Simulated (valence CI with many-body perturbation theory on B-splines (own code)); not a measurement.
**Sg LXVIII: calculated level list**

Computed by relativistic CI+MBPT: three valence electrons over a frozen Dirac-Fock core [Kr], a basis of 7 s, 7 p, 8 d, 6 f, 4 g, 1 h functions for each j, with the one-electron correlation potential Σ1 (screened to all orders), the two-electron term Σ2, the three-electron term Σ3, Breit, model QED; selected single and double excitations, second order for the rest, scaled by the run's own slope (own B-spline code, finite nucleus).

The last digits are not significant, and no measured levels were compared; by estimate large intervals hold to a few tenths of a per cent, small ones and those within an open d or f shell to about a per cent. Excitations out of the core, of the other parity, are not computed and may begin above about 230 eV (a cautious bound); beyond it only levels of the ground parity were kept, without lifetimes.

Levels 1 to 19 of 19, with energies above the lowest level, (4d3/2^3) J=3/2. "Leading %" is the weight of the configuration and term that name the level; weights of strongly mixed levels are sums over their largest components and can fall short. In the jj column 3d3/2^4 stands for four electrons in 3d with j = 3/2. Lifetimes count E1, E2, E3, M1 and M2 decay at the calculated energies, and are blank where another channel may lead or the interval is too uncertain; long ones can be off by a factor of two.

| No. | Configuration | Term | J | E (eV) | Leading % | Leading jj | g | Lifetime |
| --- | --- | --- | --- | --- | --- | --- | --- | --- |
| 1 | 4d³ | ²D | 3/2 | 0.00 | 43 | 4d3/2^3 (100 %) | 0.762 |  |
| 2 | 4d³ | ⁴F | 5/2 | 115.79 | 77 | 4d3/2^2 4d5/2 (100 %) | 1.060 | 58.7 ns |
| 3 | 4d³ | ⁴P | 3/2 | 119.22 | 38 | 4d3/2^2 4d5/2 (100 %) | 1.146 | 75.9 ns |
| 4 | 4d³ | ²H | 9/2 | 122.43 | 51 | 4d3/2^2 4d5/2 (100 %) | 1.018 |  |
| 5 | 4d³ | ²G | 7/2 | 122.91 | 51 | 4d3/2^2 4d5/2 (100 %) | 1.026 | 34.6 μs |
| 6 | 4d³ | ⁴P | 1/2 | 122.93 | 55 | 4d3/2^2 4d5/2 (100 %) | 1.760 | 205 ns |
| 7 | 4d³ | ²D | 5/2 | 138.84 | 53 | 4d3/2^2 4d5/2 (99 %) | 1.191 | 991 ns |
| 8 | 4d³ | ⁴F | 7/2 | 237.12 | 74 | 4d3/2 4d5/2^2 (100 %) | 1.141 |  |
| 9 | 4d³ | ⁴F | 9/2 | 240.75 | 47 | 4d3/2 4d5/2^2 (100 %) | 1.125 |  |
| 10 | 4d³ | ⁴P | 3/2 | 243.46 | 40 | 4d3/2 4d5/2^2 (100 %) | 1.086 |  |
| 11 | 4d³ | ⁴P | 5/2 | 245.50 | 50 | 4d3/2 4d5/2^2 (100 %) | 1.340 |  |
| 12 | 4d³ | ²P | 1/2 | 245.51 | 55 | 4d3/2 4d5/2^2 (100 %) | 1.556 |  |
| 13 | 4d³ | ²H | 11/2 | 246.77 | 100 | 4d3/2 4d5/2^2 (100 %) | 1.080 |  |
| 14 | 4d³ | ²F | 7/2 | 252.14 | 73 | 4d3/2 4d5/2^2 (100 %) | 1.069 |  |
| 15 | 4d³ | ²F | 5/2 | 252.64 | 47 | 4d3/2 4d5/2^2 (100 %) | 1.063 |  |
| 16 | 4d³ | ²D | 3/2 | 265.80 | 86 | 4d3/2 4d5/2^2 (99 %) | 0.840 |  |
| 17 | 4d³ | ²G | 9/2 | 362.22 | 46 | 4d5/2^3 (100 %) | 1.178 |  |
| 18 | 4d³ | ²P | 3/2 | 370.56 | 46 | 4d5/2^3 (100 %) | 1.175 |  |
| 19 | 4d³ | ²D | 5/2 | 376.88 | 56 | 4d5/2^3 (99 %) | 1.178 |  |

The ionisation energy to 4d² ³F2 of the next ion comes out as 4844.7 eV (NIST: 4840 ± 40 eV (theoretical)). All 19 levels together are meant to be complete up to 229.82 eV.

Time and hardware: the calculation behind this needed 28 s (wall time) on one thread of Intel Xeon at 2.3 GHz. The host was shared with other jobs, which can slow a run.
